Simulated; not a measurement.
Values are calculated unless marked as measured or tabulated.
Rg I, 111 electrons, occupied as [Rn] 5f14 6d10 7s1 (a chosen configuration; the ground configuration is not known). Code: a radial shooting solver on a logarithmic mesh with Libxc functionals. Model: scalar-relativistic Kohn-Sham, BLYP, spin-unpolarised, spherical densities, finite nucleus; Fermi nuclear charge, rms radius 6.05 fm (estimated from 0.836 A^(1/3) + 0.57 fm).

Radial electron density D(r) = 4 pi r^2 rho(r):

| r (bohr) | D(r) (e/bohr) |
|---|---|
| 0.000616 | 39.11 |
| 0.0008416 | 54.29 |
| 0.00115 | 73.63 |
| 0.001571 | 96.99 |
| 0.002146 | 123.0 |
| 0.002932 | 148.4 |
| 0.004005 | 167.7 |
| 0.005471 | 174.7 |
| 0.007475 | 166.5 |
| 0.01021 | 150.8 |
| 0.01406 | 148.5 |
| 0.01921 | 178.3 |
| 0.02625 | 222.0 |
| 0.03586 | 226.8 |
| 0.04899 | 190.2 |
| 0.06692 | 195.8 |
| 0.09143 | 231.0 |
| 0.1249 | 184.8 |
| 0.1706 | 160.0 |
| 0.2331 | 175.5 |
| 0.3185 | 101.1 |
| 0.4351 | 72.09 |
| 0.5944 | 67.08 |
| 0.812 | 38.10 |
| 1.109 | 21.79 |
| 1.516 | 12.00 |
| 2.07 | 5.480 |
| 2.829 | 1.987 |
| 3.864 | 0.4892 |
| 5.279 | 0.06809 |
| 7.212 | 0.004284 |

D(r) has 5 maxima, at r = 0.00538, 0.0315, 0.0914, 0.215, 0.498 bohr, and minima at 0.0125, 0.0561, 0.156, 0.411 bohr, inside which lie 1.78, 10.53, 30.22, 62.73 electrons.

The run behind this took 0.22 s of wall time on one thread (processor not recorded).
